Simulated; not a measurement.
Consider the formal exchange of groups at the Se–C bond: `FC1([SeH])C=N1` + `NC[SiH3]` → `NC([SiH3])[SeH]` + `FC1C=N1`.

Calculated with an electronic-structure code (gas phase, PBE0-D4/def2-TZVP geometries, no zero-point term in ΔE). CCSD(T)/CBS adds triple-zeta CCSD(T) − MP2 to the extrapolated MP2 energy (def2 sets, frozen cores). DFT in def2-TZVPP. B3LYP here is the variant with VWN-RPA as its local correlation; programs differ in this. For Se outer-core shells are correlated without core-valence functions, which leaves a few kJ/mol of doubt a bond. Scalar relativity is left out up to krypton. One conformer a species, not always the lowest.

`FC1([SeH])C=N1`:

Z-matrix (Å, degrees):
```
C
Se 1 1.927
C 1 1.417 2 126.3
F 1 1.360 2 112.1 3 -159.6
N 1 1.466 2 118.4 3 61.7
H 2 1.469 1 93.5 3 104.6
H 3 1.082 1 154.4 2 -82.9
```

`NC[SiH3]`:

Cartesian coordinates in Å:
```
N -0.152 0.818 -1.264
C -0.659 -0.099 -0.250
Si 0.726 -0.591 0.928
H 0.177 1.677 -0.842
H -0.875 1.070 -1.927
H -1.000 -1.016 -0.743
H -1.517 0.277 0.330
H 1.341 0.637 1.507
H 1.780 -1.360 0.220
H 0.179 -1.414 2.042
```

`NC([SiH3])[SeH]`:

```xyz
11

N     1.527    0.444    0.645
C     0.078    0.397    0.561
Si   -0.604   -0.992   -0.523
Se   -0.480    2.164   -0.134
H     1.959    0.329   -0.265
H     1.880   -0.274    1.264
H    -0.314    0.327    1.577
H    -2.084   -0.934   -0.657
H    -0.219   -2.302    0.077
H     0.027   -0.875   -1.864
H    -1.770    1.716   -0.681
```

`FC1C=N1`:

Cartesian coordinates in Å:
```
F -0.788 -0.174 -1.475
C -0.224 0.380 -0.368
C 0.244 -0.466 0.671
N 1.158 -0.022 -0.075
H -0.520 1.418 -0.265
H 0.131 -1.137 1.512
```

```json
{"level": "PBE-D4", "ΔE (kJ/mol)": "-7.5", "difference from CCSD(T)/CBS": "3.0"}
{"level": "r2SCAN-D4", "ΔE (kJ/mol)": "-5.9", "difference from CCSD(T)/CBS": "4.6"}
{"level": "PBE0-D4", "ΔE (kJ/mol)": "-8.0", "difference from CCSD(T)/CBS": "2.5"}
{"level": "B3LYP-D4", "ΔE (kJ/mol)": "-8.0", "difference from CCSD(T)/CBS": "2.5"}
{"level": "ωB97X-V", "ΔE (kJ/mol)": "-4.9", "difference from CCSD(T)/CBS": "5.6"}
{"level": "ωB97M-V", "ΔE (kJ/mol)": "-6.1", "difference from CCSD(T)/CBS": "4.4"}
{"level": "B2PLYP", "ΔE (kJ/mol)": "-6.4", "difference from CCSD(T)/CBS": "4.1"}
{"level": "r2SCAN", "ΔE (kJ/mol)": "-5.3", "difference from CCSD(T)/CBS": "5.2"}
{"level": "PBE0", "ΔE (kJ/mol)": "-5.8", "difference from CCSD(T)/CBS": "4.7"}
{"level": "B3LYP", "ΔE (kJ/mol)": "-3.9", "difference from CCSD(T)/CBS": "6.6"}
{"level": "MP2/def2-TZVPP", "ΔE (kJ/mol)": "-9.7", "difference from CCSD(T)/CBS": "0.8"}
{"level": "SCS-MP2/def2-TZVPP", "ΔE (kJ/mol)": "-8.5", "difference from CCSD(T)/CBS": "2.0"}
{"level": "CCSD/def2-TZVPP", "ΔE (kJ/mol)": "-9.0", "difference from CCSD(T)/CBS": "1.5"}
{"level": "MP2/def2-QZVPP", "ΔE (kJ/mol)": "-10.1", "difference from CCSD(T)/CBS": "0.4"}
{"level": "MP2/CBS(def2)", "ΔE (kJ/mol)": "-10.5", "difference from CCSD(T)/CBS": "0.0"}
{"level": "CCSD/CBS(def2)", "ΔE (kJ/mol)": "-9.8", "difference from CCSD(T)/CBS": "0.7"}
{"level": "CCSD(T)/CBS", "ΔE (kJ/mol)": "-10.5", "difference from CCSD(T)/CBS": "0"}
```

Largest T1 diagnostic among the species: 0.012.

In def2-TZVPP, CCSD(T) changes the Hartree–Fock value by −3.8 kJ/mol (the triples alone add −0.7 kJ/mol) and MP2 changes it by −3.8 kJ/mol. The D4 term adds −4.1 kJ/mol with B3LYP and −2.2 kJ/mol with PBE0; it sums over pairs of atoms, weighted by their polarisabilities, and B3LYP, whose exchange is more repulsive, gets the larger term.

CCSD(T)/CBS has its own doubt, a few kJ/mol and more with outer-core shells, so smaller differences from it don't rank the levels.

Wall times of runs on species here (6 to 11 atoms): PBE-D4/def2-TZVPP single point (4 runs), 1.4 to 3 s each; B3LYP-D4/def2-TZVPP single point (4 runs), 1.9 to 5.5 s each; wB97X-V/def2-TZVPP single point (4 runs), 4.5 to 9.5 s each; wB97M-V/def2-TZVPP single point (4 runs), 6 to 13 s each; PBE0-D4/def2-TZVP relaxation (4 runs), 13 to 51 s each; PBE0-D4/def2-TZVP vibrational analysis (3 runs), 44 to 86 s each. They ran on 2 to 4 threads of Arm Neoverse V1 or Arm Neoverse V2 (where recorded). Some hosts were shared, so the times are rough. The program was a development build.
